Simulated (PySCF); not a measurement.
## Atomic charges by several schemes

Compound: Au(PMe2H)H, C₂H₈AuP (singlet state).
Geometry (PBE0-D3(BJ)/def2-SVP, Å), atoms numbered from 1 in this order:
```
atom  x, y, z in Å
Au1   -0.728    0.165   -2.422
P2    -0.502    0.108   -0.082
C3     0.033   -1.490    0.635
C4     0.646    1.338    0.640
H5    -1.683    0.362    0.665
H6    -0.698   -2.265    0.365
H7     0.129   -1.439    1.729
H8     1.001   -1.768    0.194
H9     1.643    1.193    0.199
H10    0.302    2.348    0.374
H11    0.711    1.249    1.734
H12   -0.854    0.200   -4.031
```

Density: PBE0/pcSseg-1 (def2-TZVP on Au) (PySCF); schemes: Mulliken and ESP-fitted. Geometry: PBE0-D3(BJ)/def2-SVP; no solvent, vibrations or thermal averaging. Atoms past krypton carry effective core potentials; spin–orbit coupling is left out.

**Question.** Tabulate the Mulliken and ESP-fitted charges.

**Answer.** In e:

```csv
atom,environment,Mulliken,ESP-fitted
Au1,gold bonded to P and H,-0.091,-0.327
P2,"phosphorus bonded to Au, 2 C and H",+0.111,+0.621
C3,carbon bonded to P and 3 H,-0.492,-0.473
C4,carbon bonded to P and 3 H,-0.492,-0.463
H5,hydrogen on P2,+0.087,-0.050
H6,hydrogen on C3,+0.171,+0.135
H7,hydrogen on C3,+0.153,+0.132
H8,hydrogen on C3,+0.166,+0.147
H9,hydrogen on C4,+0.166,+0.145
H10,hydrogen on C4,+0.171,+0.133
H11,hydrogen on C4,+0.153,+0.129
H12,hydrogen on Au1,-0.104,-0.129
```

Mean size of the charges over all atoms: ESP-fitted 0.240 e, Mulliken 0.196 e. Each set sums to the total charge, 0, to within 0.001 e. The Mulliken scheme counts on each atom the diagonal of the density matrix times the overlap matrix over that atom's basis functions. The ESP scheme is a least-squares fit of atom-centred charges to the potential on four shells outside the van der Waals surface, with the total charge fixed.

Lowest charge. All schemes pick atoms of one kind: Mulliken C3 and C4 (-0.492); ESP-fitted C3 (-0.473).

Highest charge. The schemes don't all agree: Mulliken H6 and H10 (+0.171); ESP-fitted P2 (+0.621).

**Question.** How many electrons does the Mulliken scheme count on P2?

**Answer.** Z − q = 15 − (+0.111) = 14.889.

**Question.** Sum the charges by element, for elements with more than one atom.

**Answer.** 
```json
{"element": "C", "atoms": "2", "Mulliken": "-0.985", "ESP-fitted": "-0.936"}
{"element": "H", "atoms": "8", "Mulliken": "+0.964", "ESP-fitted": "+0.642"}
```

Timing: the PBE0/pcSseg-1 Au:def2-TZVP NMR shielding run behind this (12 atoms in its input) took 27 s of wall time on one thread (processor not recorded).
